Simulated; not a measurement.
All-electron atom: Am LVII in [Kr] 4d3. Calculated with a radial shooting solver on a logarithmic mesh with Libxc functionals: scalar-relativistic Kohn-Sham, r2SCAN, spin-polarised, spherical densities, finite nucleus; open shells are filled with parallel spins first (spin-orbit coupling, left out, can overturn this in heavy ions); meta-GGA in the generalised Kohn-Sham scheme; Fermi nuclear charge, rms radius 5.9048 fm.

Radial electron density D(r) = 4 pi r^2 rho(r):

| r (bohr) | D(r) (e/bohr) | spin D(r) |
|---|---|---|
| 0.0006734 | 15.66 | -0.000177 |
| 0.0008493 | 21.22 | -0.000238 |
| 0.00108 | 28.76 | -0.000319 |
| 0.001373 | 38.48 | -0.000422 |
| 0.001731 | 50.21 | -0.000542 |
| 0.0022 | 64.83 | -0.000684 |
| 0.002797 | 81.63 | -0.000837 |
| 0.003528 | 99.01 | -0.000975 |
| 0.004485 | 116.3 | -0.00107 |
| 0.005701 | 130.3 | -0.00104 |
| 0.007247 | 138.0 | -0.000676 |
| 0.00914 | 137.7 | 0.000629 |
| 0.01162 | 130.6 | 0.00511 |
| 0.01477 | 122.8 | 0.0197 |
| 0.01863 | 123.9 | 0.0621 |
| 0.02368 | 140.9 | 0.186 |
| 0.0301 | 168.7 | 0.504 |
| 0.03796 | 186.6 | 1.18 |
| 0.04826 | 177.0 | 2.48 |
| 0.06135 | 149.6 | 4.28 |
| 0.07737 | 142.3 | 5.63 |
| 0.09836 | 164.0 | 4.90 |
| 0.125 | 164.4 | 1.67 |
| 0.1577 | 115.0 | 0.0262 |
| 0.2005 | 67.49 | 4.86 |
| 0.2548 | 60.84 | 12.4 |
| 0.3214 | 49.73 | 12.4 |
| 0.4086 | 20.36 | 5.66 |
| 0.5194 | 3.433 | 1.09 |
| 0.655 | 0.2264 | 0.0855 |
| 0.8327 | 0.003920 | 0.00181 |

D(r) has 4 maxima, at r = 0.00804, 0.0398, 0.112, 0.255 bohr, and minima at 0.0164, 0.0726, 0.237 bohr, inside which lie 1.83, 10.82, 29.83 electrons.

The run behind this took 0.17 s of wall time on one thread (processor not recorded).
